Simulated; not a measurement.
C2H11NSi, closed shell: at a first-order saddle point.

Input (in.yaml):

```yaml
crystal:
  periodic: [false, false, false]
  atoms:
    - {symbol: Si, position_ang: [-0.579981, 0.549763, 0.257690]}
    - {symbol: N, position_ang: [0.511010, -0.744836, -0.542382]}
    - {symbol: C, position_ang: [0.703461, -0.596402, -1.981762]}
    - {symbol: H, position_ang: [-0.566659, 1.873133, -0.411806]}
    - {symbol: H, position_ang: [-1.867988, -0.041140, -0.293898]}
    - {symbol: C, position_ang: [-0.807158, 0.397690, 2.106856]}
    - {symbol: H, position_ang: [1.280939, -0.095986, 0.090981]}
    - {symbol: H, position_ang: [1.274070, 0.934221, 0.642286]}
    - {symbol: H, position_ang: [0.295176, -1.700079, -0.272838]}
    - {symbol: H, position_ang: [-0.246232, -0.649913, -2.519269]}
    - {symbol: H, position_ang: [1.151741, 0.383427, -2.164129]}
    - {symbol: H, position_ang: [1.378994, -1.360965, -2.367609]}
    - {symbol: H, position_ang: [-0.355663, -0.537243, 2.453651]}
    - {symbol: H, position_ang: [-0.304551, 1.211403, 2.630355]}
    - {symbol: H, position_ang: [-1.867058, 0.376927, 2.371972]}
basis:
  gaussian: {orbitals: def2-TZVPP}
hamiltonian: {xc: {name: B97M-V}}
```

Command:

```bash
dft run in.yaml --threads 8 --pin off --events-out ev --progress --plain --max-ram 19148MiB
```

The run's output:

```
Functional definition: B97M-V
  name "B97M-V"
  cite "Mardirossian & Head-Gordon, J. Chem. Phys. 142, 074111 (2015) doi:10.1063/1.4907719"
  cite "Becke, J. Chem. Phys. 107, 8554 (1997) doi:10.1063/1.475007"
  cite "Vydrov & Van Voorhis, J. Chem. Phys. 133, 244103 (2010) doi:10.1063/1.3521275"
  # Of w^i u^j: cxij and so on, Table III.
  parameter cx00 = 1.000
  parameter cx01 = 1.308
  parameter cx02 = 1.901
  parameter cx10 = 0.416
  parameter cx11 = 3.070
  parameter css00 = 1.000
  parameter css02 = -1.855
  parameter css10 = -5.668
  parameter css32 = -20.497
  parameter css42 = -20.364
  parameter cos00 = 1.000
  parameter cos01 = 1.573
  parameter cos03 = -6.298
  parameter cos10 = 2.535
  parameter cos32 = -6.427
  parameter b = 6.0
  parameter c = 0.01
  gx(w, u) = cx00 + cx01*u + cx02*u^2 + (cx10 + cx11*u)*w
  gss(w, u) = css00 + css02*u^2 + css10*w + (css32*w^3 + css42*w^4)*u^2
  gos(w, u) = cos00 + cos01*u + cos03*u^3 + cos10*w + cos32*w^3*u^2
  exchange = spin_sum(e_x_unif_s*gx(b97_w, b97_u_x))
  correlation = spin_sum(e_c_pw_mod_same_spin*gss(b97_w, b97_u_same))
      + integral(e_c_pw_mod_opposite_spin*gos(b97_w_opposite, b97_u_opposite)) + vv10(b, c)
1452 factors; their error is unknown
mean field evaluation 1: about -11606.9524 eV, gradient 7.3e1 eV
mean field evaluation 2: about -11593.1617 eV, gradient 1.0e2 eV
mean field evaluation 4: about -11618.7231 eV, gradient 7.7e0 eV
mean field evaluation 8: about -11618.8778 eV, gradient 2.9e-1 eV
mean field evaluation 16: about -11618.8368 eV, gradient 5.2e-4 eV
mean field -11618.83682713 eV, -426.9843778665 hartree, gradient 3.7e-5 eV, S^2 0.000000; 0 other end points of the search recorded, 0 dependent functions left out
reference -11618.83689592 eV, -426.9843803944 hartree; 22, 22 occupied and 267, 267 virtual orbitals, 1452 factors
Total energy: -11618.83689592 eV, -426.9843803944 hartree
```

Hardware: 8 CPU threads of an Intel Xeon 6975P-C, shared host. Wall time about 2.1 s.
